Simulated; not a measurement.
`CC(=O)O[Si](F)(Cl)Cl` + `CC(=O)O` → `CC(=O)OC(C)=O` + `O[Si](F)(Cl)Cl` at 700 K and 1 bar (substitution at a C–O bond).

Program: an electronic-structure code. Geometries: PBE0-D4/def2-TZVP. ΔE: electronic, gas phase. CCSD(T)/CBS adds triple-zeta CCSD(T) − MP2 to the extrapolated MP2 energy (def2 sets, frozen cores). One conformer a species, not always the lowest.

```csv
species,CCSD(T)/CBS energy (Eh),H − E (kJ/mol),S (J/(mol·K))
`CC(=O)O[Si](F)(Cl)Cl`,-1536.92493,252.2,561.3
`CC(=O)O`,-228.87529,215.3,365.4
`CC(=O)OC(C)=O`,-381.35217,347.9,501.8
`O[Si](F)(Cl)Cl`,-1384.43664,117.7,430.8
```

H − E and S are ideal-gas, rigid-rotor, harmonic terms from PBE0-D4/def2-TZVP, for one conformer and one mirror image of each species. 1 Eh = 2625.50 kJ/mol, R = 8.31446 J/(mol·K).

Problem. By hand: ΔE, ΔH, ΔS and ΔG.

Solution. ΔE = (-381.35217) + (-1384.43664) − (-1536.92493) − (-228.87529) = 0.01141 Eh = 30.0 kJ/mol. Δ(H − E) = 347.9 + 117.7 − 252.2 − 215.3 = -1.9, so ΔH = 28.1 kJ/mol. ΔS = 501.8 + 430.8 − 561.3 − 365.4 = 5.9 J/(mol·K). ΔG = 28.1 − 700 × (5.9)/1000 = 24.0 kJ/mol.

Problem. By hand: the equilibrium constant, and the temperature at which ΔG would vanish if ΔH and ΔS stayed fixed.

Solution. log₁₀ K = −ΔG/(RT ln 10) = -1.8. ΔG = 0 at ΔH/ΔS = 4763 K, far beyond where these terms or the molecules hold.

The number of gas molecules stays the same, so ΔS is small and ΔH decides. A doubt of 5 kJ/mol in ΔE shifts log₁₀ K by 0.4 here. Other conformers and mirror images would add mixing entropy, several J/(mol·K) or more a flexible species. Modes under 60 cm⁻¹, often nearly free rotors, make the harmonic entropy too high. These are equilibria of isolated gas molecules and say nothing of rates. Largest T1 diagnostic: 0.015 (customary marks: 0.02 for closed shells, 0.045 for open ones).

Wall-clock times of runs on species here (6 to 13 atoms): PBE0-D4/def2-TZVP relaxation (4 runs), 22 to 63 s each on 2 threads, plus one NVIDIA H100 GPU for 2 of the runs; PBE0-D4/def2-TZVP vibrational analysis (4 runs), 43 s to 2.8 min each on 2 threads, plus one NVIDIA H100 GPU for 2 of the runs. The processor was AMD EPYC 7R13 (where recorded). Some hosts and some GPUs were shared, and the program was a development build.
